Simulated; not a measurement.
`NCC([SiH3])S`, relaxed with RKS PBE0-D4/def2-TZVP in the Gaussian-basis code of the program from a PBE-D4/def2-SVP geometry. The force threshold is 0.005 eV/Å; the program also tests the step.

The species carries charge 0 and has multiplicity 1.

Start:

```xyz
14

N     0.566    1.095    1.195
C     0.593   -0.362    1.127
C    -0.223   -0.823   -0.087
Si    0.173    0.295   -1.592
S    -2.025   -0.720    0.346
H    -0.399    1.406    1.375
H     1.146    1.447    1.964
H     1.644   -0.687    0.970
H     0.237   -0.892    2.049
H     0.015   -1.881   -0.327
H    -0.374   -0.422   -2.806
H    -0.502    1.631   -1.536
H     1.662    0.436   -1.767
H    -2.513   -0.522   -0.912
```

Task: By how much does the energy fall, and how many steps does the optimiser take? (An estimate is asked.)

Result: Computed: 2.57 kcal/mol, in 17 steps, 2 of them rejected.

Task: Which bonds change most? (Best estimate.)

Result: the program gave: C3–S5 from 1.856 to 1.820 Å; C3–Si4 from 1.917 to 1.892 Å; Si4–H11 from 1.512 to 1.488 Å; C2–H9 from 1.122 to 1.100 Å.

Task: Give the relaxed structure. (Best estimate.)

Result: The calculation gave: 
```xyz
14

N     0.360    1.071    1.239
C     0.580   -0.354    1.076
C    -0.188   -0.854   -0.137
Si    0.195    0.148   -1.696
S    -1.989   -0.900    0.126
H    -0.588    1.240    1.554
H     0.981    1.461    1.935
H     1.648   -0.512    0.891
H     0.307   -0.954    1.957
H     0.075   -1.898   -0.335
H    -0.167   -0.677   -2.879
H    -0.599    1.401   -1.740
H     1.648    0.462   -1.761
H    -2.262    0.366   -0.230
```

Wall-clock times of runs on this molecule (14 atoms): PBE0-D4/def2-SVP single point, 1.2 s; PBE0-D4/def2-TZVP relaxation, 62 s; PBE0-D4/def2-TZVP vibrational analysis, 4.2 min. They ran on 4 threads of Intel Xeon Platinum 8488C. The hosts were shared, so the times are rough. The program was a development build.
